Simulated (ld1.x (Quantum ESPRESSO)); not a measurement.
## LDA (PZ) ultrasoft dataset for plutonium (Pu), scalar-relativistic all-electron reference.

Pu, ultrasoft, made with ld1.x (Quantum ESPRESSO) 7.5 (LDA (PZ), scalar-relativistic). Core [Xe] 4f14 5d10, reference 5f6 6s2 6p6 6d0 7s1.5 7p0 (charge +0.5). Waves: 6s (bound): rcut 1.85, rcutus 2.25 bohr; 7s (bound): rcut 1.85, rcutus 2.25 bohr; 6p (bound): rcut 2.30, rcutus 3.10 bohr; 7p (bound, empty): rcut 2.30, rcutus 3.10 bohr; 6d (bound, empty): rcut 2.85, rcutus 3.85 bohr; 6d channel at 0.85 Ry: rcut 2.85, rcutus 3.85 bohr; 5f (bound): rcut 1.15, rcutus 1.40 bohr; 5f channel at 0.1 Ry: rcut 1.15, rcutus 1.40 bohr. Local part: all-electron potential smoothed inside 2.20 bohr (lloc = -1). Core correction: none. Augmentation charge: built from norm-conserving waves at rcut, not smoothed further.

All-electron outer shells of the reference configuration (LDA (PZ), scalar-relativistic, ld1.x):

| shell | level (eV) | outermost node (bohr) | outermost maximum (bohr) |
| --- | --- | --- | --- |
| 5p | -225.93 | 0.39 | 0.67 |
| 5d | -108.97 | 0.41 | 0.76 |
| 6s | -52.25 | 0.75 | 1.29 |
| 6p | -25.54 | 0.85 | 1.56 |
| 7s | -6.56 | 1.69 | 3.34 |
| 5f | -5.10 | 0.42 | 0.99 |
| 6d | -4.16 | 1.03 | 2.42 |
| 7p | -3.03 | 2.16 | 4.74 |

(1) Is the overlap operator S = 1 + Σ q|β⟩⟨β| positive definite (Bessel basis up to 400 Ry)?

Answers

(1) No: its lowest eigenvalue is -1.052, in the d channel, so the generalised eigenproblem breaks down once the basis is large enough.

Its largest configuration-test error is +482 meV (5f6 6s2 6p6 6d0 7s1 7p0). Test run stopped at test 3 of 9 (negative rho).

An occupied level of the Bessel-basis test differs from the generator's by 1.01 Ry, so cutoffs and ghosts were not judged. Its overlap operator is not positive definite in a basis up to 400 Ry (lowest eigenvalue p -0.21, d -1.05), so the file is unfit for use: the generalised eigenproblem breaks down once the basis is large enough, and its test numbers describe a broken file. The potential misses its own reference levels by up to 1.1 eV, so it is not fit for use.

Time and hardware: the calculation behind this needed 3.1 s on one thread (processor not recorded).
